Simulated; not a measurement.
The numbers below are computed, except where a source is named.
All-electron atom: the rhenium ion Re3+ in [Kr] 4d10 4f14 5s2 5p5 5d4 6s1 (not the ground configuration).

Level of theory: non-relativistic Kohn-Sham, SCAN, spin-polarised, spherical densities, point nucleus; open shells are filled with parallel spins first (spin-orbit coupling, left out, can overturn this in heavy ions); meta-GGA in the generalised Kohn-Sham scheme; relativity is left out, which matters for an element this heavy (a radial shooting solver on a logarithmic mesh with Libxc functionals).

Energy parts (hartree):
| part | energy |
|---|---|
| total | -15785.9358 |
| kinetic | 15781.9954 |
| electron-nucleus | -37496.9001 |
| Hartree | 6242.7923 |
| exchange-correlation | -313.8235 |

Orbitals (lengths in bohr, moments of r in powers of bohr; r(max) is where P^2 peaks; r(90%) holds 90 % of the orbital's charge):
| orbital | occ. | eigenvalue (hartree) | r(90%) | <r^4> | r(max) |
|---|---|---|---|---|---|
| 1s up | 1 | -2413.685 | 0.0359 | 7.496e-07 | 0.01340 |
| 1s down | 1 | -2413.680 | 0.0359 | 7.496e-07 | 0.01340 |
| 2s up | 1 | -399.9338 | 0.131 | 0.0001218 | 0.07289 |
| 2s down | 1 | -399.9253 | 0.131 | 0.0001218 | 0.07289 |
| 2p up | 3 | -383.4733 | 0.116 | 0.00007665 | 0.05666 |
| 2p down | 3 | -383.4624 | 0.116 | 0.00007665 | 0.05666 |
| 3s up | 1 | -93.23882 | 0.315 | 0.004218 | 0.1998 |
| 3s down | 1 | -93.23370 | 0.315 | 0.004216 | 0.1998 |
| 3p up | 3 | -85.52800 | 0.307 | 0.003769 | 0.1884 |
| 3p down | 3 | -85.52088 | 0.307 | 0.003767 | 0.1884 |
| 3d up | 5 | -71.20760 | 0.280 | 0.002563 | 0.1489 |
| 3d down | 5 | -71.19695 | 0.280 | 0.002563 | 0.1489 |
| 4s up | 1 | -20.19440 | 0.688 | 0.09770 | 0.4493 |
| 4s down | 1 | -20.17939 | 0.687 | 0.09755 | 0.4495 |
| 4p up | 3 | -16.92786 | 0.706 | 0.1079 | 0.4501 |
| 4p down | 3 | -16.91079 | 0.706 | 0.1076 | 0.4504 |
| 4d up | 5 | -11.00190 | 0.751 | 0.1369 | 0.4462 |
| 4d down | 5 | -10.98014 | 0.750 | 0.1357 | 0.4465 |
| 5s up | 1 | -3.98180 | 1.60 | 2.904 | 1.025 |
| 5s down | 1 | -3.79103 | 1.59 | 2.800 | 1.011 |
| 4f up | 7 | -3.28129 | 0.920 | 0.3343 | 0.4113 |
| 4f down | 7 | -3.24694 | 0.908 | 0.3130 | 0.4111 |
| 5p up | 3 | -2.99819 | 1.77 | 4.271 | 1.096 |
| 5p down | 2 | -2.80000 | 1.76 | 4.141 | 1.082 |
| 5d up | 4 | -1.47903 | 2.37 | 13.43 | 1.322 |
| 6s up | 1 | -1.10626 | 3.67 | 78.86 | 2.398 |

The highest occupied level is 6s up at -30.103 eV. The spin density at the nucleus is 21.16 e/bohr^3 (1s -0.17, 2s 0.09, 3s 0.08, 4s 1.31, 5s -5.47, 6s 25.32). The density falls to 0.001 e/bohr^3 at r = 3.79 bohr. Virial ratio -V/T = 2.00025. Spin moment in Bohr magnetons: 6.

Empty levels of this run are not shown, since the potential may be unsettled where no density lies.

Run time: the run behind this took 0.25 s of wall time on one thread (processor not recorded).
